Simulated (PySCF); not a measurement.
# The 12-electron isoelectronic series, non-relativistic

All values are computed (PySCF 2.14, energy differences of UHF-based or UKS calculations, no spin-orbit coupling). Each ion has its own even-tempered basis scaled to its charge (16s10p4d4f for the first); frozen: 1s2. Ionisation energies in eV, correlation energies of the ion in mhartree.

```json
{"ion": "Yb(58+)", "configuration": "[Ne] 3s2 (1S)", "UHF": "5713.3", "LDA": "5718.0", "PBE": "5721.3", "PBE0": "5719.6", "r2SCAN": "5712.5", "MP2 (outer shells)": "5718.4", "CCSD (outer shells)": "5720.4", "E_corr MP2": "-508.8", "E_corr CCSD(T)": "-585.6", "NIST (with spin-orbit, Breit and QED)": "6111 ± 6 (t)"}
{"ion": "W(62+)", "configuration": "[Ne] 3s2 (1S)", "UHF": "6481.8", "LDA": "6486.7", "PBE": "6490.3", "PBE0": "6488.4", "r2SCAN": "6480.8", "MP2 (outer shells)": "6487.2", "CCSD (outer shells)": "6489.3", "E_corr MP2": "-518.4", "E_corr CCSD(T)": "-600.3", "NIST (with spin-orbit, Breit and QED)": "7000 ± 7 (s)"}
{"ion": "Os(64+)", "configuration": "[Ne] 3s2 (1S)", "UHF": "6884.1", "LDA": "6889.1", "PBE": "6892.9", "PBE0": "6891.0", "r2SCAN": "6883.1", "MP2 (outer shells)": "6889.7", "CCSD (outer shells)": "6891.9", "E_corr MP2": "-523.7", "E_corr CCSD(T)": "-608.1", "NIST (with spin-orbit, Breit and QED)": "7468 ± 24 (t)"}
{"ion": "Pt(66+)", "configuration": "[Ne] 3s2 (1S)", "UHF": "7298.6", "LDA": "7303.7", "PBE": "7307.6", "PBE0": "7305.6", "r2SCAN": "7297.5", "MP2 (outer shells)": "7304.3", "CCSD (outer shells)": "7306.5", "E_corr MP2": "-528.3", "E_corr CCSD(T)": "-615.3", "NIST (with spin-orbit, Breit and QED)": "7960 ± 40 (t)"}
{"ion": "Hg(68+)", "configuration": "[Ne] 3s2 (1S)", "UHF": "7725.1", "LDA": "7730.3", "PBE": "7734.3", "PBE0": "7732.3", "r2SCAN": "7724.0", "MP2 (outer shells)": "7730.9", "CCSD (outer shells)": "7733.3", "E_corr MP2": "-533.4", "E_corr CCSD(T)": "-622.9", "NIST (with spin-orbit, Breit and QED)": "8470 ± 50 (t)"}
{"ion": "Pb(70+)", "configuration": "[Ne] 3s2 (1S)", "UHF": "8163.9", "LDA": "8169.1", "PBE": "8173.4", "PBE0": "8171.3", "r2SCAN": "8162.7", "MP2 (outer shells)": "8169.8", "CCSD (outer shells)": "8172.3", "E_corr MP2": "-536.8", "E_corr CCSD(T)": "-629.2", "NIST (with spin-orbit, Breit and QED)": "9000 ± 60 (t)"}
{"ion": "Po(72+)", "configuration": "[Ne] 3s2 (1S)", "UHF": "8614.6", "LDA": "8619.8", "PBE": "8624.2", "PBE0": "8622.1", "r2SCAN": "8613.3", "MP2 (outer shells)": "8620.6", "CCSD (outer shells)": "8623.1", "E_corr MP2": "-543.0", "E_corr CCSD(T)": "-637.2", "NIST (with spin-orbit, Breit and QED)": "9550 ± 70 (t)"}
{"ion": "Rn(74+)", "configuration": "[Ne] 3s2 (1S)", "UHF": "9077.3", "LDA": "9082.6", "PBE": "9087.2", "PBE0": "9085.0", "r2SCAN": "9075.9", "MP2 (outer shells)": "9083.5", "CCSD (outer shells)": "9086.0", "E_corr MP2": "-547.1", "E_corr CCSD(T)": "-644.5", "NIST (with spin-orbit, Breit and QED)": "10120 ± 90 (t)"}
{"ion": "Ra(76+)", "configuration": "[Ne] 3s2 (1S)", "UHF": "9552.4", "LDA": "9557.8", "PBE": "9562.5", "PBE0": "9560.3", "r2SCAN": "9551.0", "MP2 (outer shells)": "9558.7", "CCSD (outer shells)": "9561.3", "E_corr MP2": "-552.9", "E_corr CCSD(T)": "-652.0", "NIST (with spin-orbit, Breit and QED)": "10720 ± 110 (t)"}
```

Interpolate the row of Hf(60+).

configuration [Ne] 3s2 (1S); UHF 6091.5; LDA 6096.3; PBE 6099.8; PBE0 6098.0; r2SCAN 6090.6; MP2 (outer shells) 6096.8; CCSD (outer shells) 6098.8; E_corr MP2 -513.6; E_corr CCSD(T) -593.1; NIST (with spin-orbit, Breit and QED) 6545 ± 10 (t).

Each ion has its own basis, so a series isn't perfectly smooth.

NIST values marked (s) are semi-empirical, (t) theoretical. Open shells are high-spin determinants of the terms that Hund's rules give.

All relativistic terms are absent from the calculated values; where these lie close to NIST, scalar and spin-orbit shifts of opposite sign can cancel.
